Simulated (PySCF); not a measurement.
An excited-state job on `[SiH3]C[SiH2]O[SiH3]`.

Method: TDDFT PBE0/def2-SVPD, vertical, gas phase, core orbitals frozen in the response (PySCF 2.14.0, density-fitted response routines). Geometry: GFN2-xTB. The input is one job of a driver script: a line of settings, then coordinates in Å.

Command:
```bash
OMP_NUM_THREADS=1 python probes_run.py task.json out
```

Input:
```
{"job": {"kind": "uv", "xc": "PBE0", "basis": "def2-SVPD", "nstates": 6, "ntriplets": 2}, "charge": 0, "multiplicity": 1}
Si    -2.891672    -0.226334    -0.186751
C     -1.135338     0.474977    -0.076137
Si     0.231294    -0.761882    -0.512178
O      1.668074    -0.034631    -0.323231
Si     3.164148     0.547094    -0.149278
H     -3.858388     0.827994     0.139965
H     -3.057705    -1.329509     0.761776
H     -3.160167    -0.711595    -1.542122
H     -0.970325     0.854294     0.933391
H     -1.058641     1.340250    -0.736138
H      0.164918    -1.167285    -1.916840
H      0.234517    -1.914327     0.390091
H      3.908767    -0.411315     0.665880
H      3.732821     0.677185    -1.489470
H      3.023283     1.843073     0.513476
```

Output:
```
coarse grid: 13248 points
cycle   1  E = -986.7939799789  dE =  1.461e-01  |g| = 7.523e-01  |ddm| = 4.632e+00
cycle   2  E = -986.5913286918  dE =  2.027e-01  |g| = 1.248e+00  |ddm| = 2.129e+00
cycle   3  E = -986.9026355545  dE = -3.113e-01  |g| = 9.585e-02  |ddm| = 1.315e+00
cycle   4  E = -986.9041452147  dE = -1.510e-03  |g| = 5.100e-02  |ddm| = 2.020e-01
cycle   5  E = -986.9048214622  dE = -6.762e-04  |g| = 6.974e-03  |ddm| = 7.084e-02
cycle   6  E = -986.9048381528  dE = -1.669e-05  |g| = 9.125e-04  |ddm| = 1.851e-02
cycle   7  E = -986.9048383961  dE = -2.433e-07  |g| = 2.635e-04  |ddm| = 2.372e-03
final grid: 111920 points
cycle   8  E = -987.0332227487  dE = -8.519e-06  |g| = 7.178e-03  |ddm| = 6.228e-02
cycle   9  E = -987.0332074484  dE =  1.530e-05  |g| = 1.129e-02  |ddm| = 1.718e-02
cycle  10  E = -987.0332333787  dE = -2.593e-05  |g| = 5.652e-04  |ddm| = 1.084e-02
cycle  11  E = -987.0332334508  dE = -7.216e-08  |g| = 1.109e-04  |ddm| = 8.072e-04
cycle  12  E = -987.0332334544  dE = -3.570e-09  |g| = 2.221e-05  |ddm| = 2.096e-04
cycle  13  E = -987.0332334546  dE = -1.769e-10  |g| = 3.415e-06  |ddm| = 5.265e-05
converged SCF energy = -987.0332334546

Static polarisability (au): isotropic 94.843, principal 82.893 87.076 114.561

Singlet excitations
state   eV       nm        f      main configurations
  1   6.9240    179.1   0.00598   H->L 0.96
  2   7.0519    175.8   0.00446   H-1->L 0.97
  3   7.4843    165.7   0.03468   H->L+1 0.96
  4   7.7881    159.2   0.00930   H-1->L+1 0.92
  5   7.8007    158.9   0.03272   H->L+2 0.59, H-2->L 0.17, H->L+3 0.11
  6   8.0596    153.8   0.00793   H-1->L+2 0.56, H-5->L 0.17, H-1->L+3 0.15

Triplet excitations (Tamm-Dancoff, eV): 6.6431 6.7326
```

The SCF starts on a coarse grid where the log names one; the energy can jump when the final grid takes over, and dE then counts from the start density on the new grid. H and L stand for HOMO and LUMO; the number after each pair is its weight.

Question: Give S1 in cm⁻¹ and kJ/mol.

Answer: 6.9240 eV × 8065.54 = 55846 cm⁻¹; × 96.485 = 668.1 kJ/mol.

Question: Give the mean polarisability as a volume in Å³, and the ratio of the largest to the smallest principal value.

Answer: 94.843 au × 0.148185 = 14.05 Å³; 114.561/82.893 = 1.38.

Summary of the converged run: HOMO -8.24 eV, LUMO -0.07 eV; lowest singlet 6.92 eV; lowest triplet 6.64 eV (Tamm–Dancoff); mean polarisability 94.8 au.

Question: Estimate the wall time. Hardware: one thread, Arm Neoverse V1 (aarch64), no GPU, shared host. And the peak memory of the process?

Answer: About 28 s (density and orbital grids were written too), with 0.82 GiB resident at the peak, the Python interpreter and its libraries included.

One conformer stands for the species.
Labels such as C1 count atoms from 1, the log's own numbers from 0.
